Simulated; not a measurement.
The numbers below are computed, except where a source is named.
Os2+, configuration [Xe] 4f14 5d5 6p1 (not the ground configuration).

Level of theory: Dirac Kohn-Sham, exchange-only B88, spin-unpolarised, spherical densities, point nucleus; open shells fill j = l - 1/2 first (a radial shooting solver on a logarithmic mesh with Libxc functionals).

Energy parts (eV):
total: -470145.04
kinetic: 533997.97
electron-nucleus: -1176883.35
Hartree: 181914.04
exchange: -9173.71

Orbitals (lengths in bohr, moments of r in powers of bohr):
orbital,occ.,eigenvalue (eV),<r^4>,<r>,<r^2>,small-component weight
1s1/2,2,-73797.47,5.119e-07,0.01773,0.0004332,8.27e-02
2s1/2,2,-12859.56,0.00007578,0.07424,0.006581,1.88e-02
2p1/2,2,-12311.63,0.00004542,0.06130,0.004684,1.89e-02
2p3/2,4,-10779.74,0.00006778,0.06949,0.005879,1.69e-02
3s1/2,2,-3007.449,0.002782,0.1933,0.04289,6.23e-03
3p1/2,2,-2762.690,0.002444,0.1835,0.03926,6.17e-03
3p3/2,4,-2428.636,0.003286,0.1986,0.04577,5.61e-03
3d3/2,4,-2019.212,0.002209,0.1734,0.03533,5.50e-03
3d5/2,6,-1946.860,0.002417,0.1781,0.03711,5.34e-03
4s1/2,2,-650.1565,0.06432,0.4317,0.2106,2.08e-03
4p1/2,2,-547.5174,0.06966,0.4357,0.2162,1.98e-03
4p3/2,4,-469.0110,0.09345,0.4693,0.2506,1.77e-03
4d3/2,4,-300.7650,0.1167,0.4825,0.2697,1.57e-03
4d5/2,6,-286.2288,0.1279,0.4938,0.2824,1.51e-03
4f5/2,6,-73.2925,0.3111,0.5524,0.3762,1.12e-03
4f7/2,8,-70.4860,0.3318,0.5605,0.3877,1.10e-03
5s1/2,2,-111.2747,1.878,1.005,1.134,4.89e-04
5p1/2,2,-79.5550,2.785,1.095,1.357,4.11e-04
5p3/2,4,-67.1869,3.941,1.193,1.610,3.51e-04
5d3/2,4,-25.6040,16.80,1.629,3.099,1.89e-04
5d5/2,1,-24.3961,19.11,1.682,3.302,1.77e-04
6p1/2,1,-15.4926,169.4,3.074,10.63,5.62e-05
6p3/2,0,-14.1205,227.8,3.320,12.38,4.91e-05

The highest occupied level is 6p1/2 at -15.493 eV. Summed over all electrons, <r^2> = 48.50 bohr^2, which gives a Langevin (diamagnetic) susceptibility term of -38.4 x 10^-6 cm^3/mol. The density falls to 0.001 e/bohr^3 at r = 4.15 bohr.

Cost: the run behind this took 0.18 s of wall time on one thread (processor not recorded).
